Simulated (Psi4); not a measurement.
Here is a job for Psi4.
```
memory 2 GB

molecule mol {
1 3
  Cl   -0.000000   -0.000000   -0.463141
  O     0.000000    0.000000    0.984174
}

set basis cc-pv(d+d)z
set reference uhf
set freeze_core true

energy('mp2')
print_variables()
```

Question: What does this run give for the number of basis functions, total energy?

Answer: 
```yaml
number_of_basis_functions: 37
total_energy: -534.1668 Eh
```

These values belong to the state on which the SCF converged, which isn't shown to be the lowest.
